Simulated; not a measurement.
Reactions of C4H6F2, SMILES `CC(=CF)CF`.

Program: an electronic-structure code. Geometries: PBE0-D4/def2-TZVP. ΔE: electronic, gas phase. CCSD(T)/CBS adds triple-zeta CCSD(T) − MP2 to the extrapolated MP2 energy (def2 sets, frozen cores). This one scheme is used for every species, atoms too. For atomizations the MP2-based limit and the directly extrapolated one differ by several kJ/mol either way, and by 10 to 25 for some Ge, Se and Sn compounds, so smaller differences from it don't rank the levels. Double bonds are as drawn, so ΔE can hold a change between cis and trans. DFT in def2-TZVPP. B3LYP here is the variant with VWN-RPA as its local correlation; programs differ in this. No spin–orbit coupling; open shells (•) take unrestricted orbitals. Spin–orbit coupling would lower the free atoms: a little for C, F. One conformer a species, not always the lowest.

| reaction | B3LYP-D4 (kJ/mol) | MP2/CBS(def2) (kJ/mol) | ωB97M-V (kJ/mol) | CCSD/CBS(def2) (kJ/mol) | CCSD(T)/CBS(def2) (kJ/mol) |
| --- | --- | --- | --- | --- | --- |
| `C/C(=C/F)CF` + `[CH3][AlH][OH]` → `[CH3][Al]([OH])[CH2]F` + `C/C=C\F` | -5 | 0 | -3 | -3 | -2 |
| `C/C(=C/F)CF` → `F/C=C\CF` + `[CH2]` (triplet) | 440 | 462 | 451 | 436 | 448 |
| `C/C(=C/F)CF` + H₂ → `CC(C)=CF` + H–F | -100 | -119 | -102 | -115 | -112 |
| `C/C(=C/F)CF` → 4 C• + 2 F• + 6 H• | 4908 | 5008 | 4921 | 4823 | 4901 |
| `C/C(=C/F)CF` + H–F → `F/C=C(\F)CF` + CH₄ | 48 | 77 | 51 | 64 | 66 |
| `C/C(=C/F)CF` → `C/C(F)=C\F` + `[CH2]` (triplet) | 433 | 458 | 443 | 433 | 444 |

Largest T1 diagnostic: 0.012, for `F/C=C(\F)CF`.

Wall times of runs on species here (2 to 12 atoms): PBE0-D4/def2-TZVPP single point (12 runs), 0.05 to 3.8 s each; B97M-V/def2-TZVPP single point (9 runs), 0.15 to 12 s each; PBE0-D4/def2-TZVP relaxation (12 runs), 0.15 s to 2 min each; PBE0-D4/def2-TZVP vibrational analysis (9 runs), 0.15 s to 3.1 min each. They ran on 2 to 4 threads of various AMD EPYC, Arm Neoverse and Intel Xeon processors (where recorded). Some hosts were shared, so the times are rough. The program was a development build.
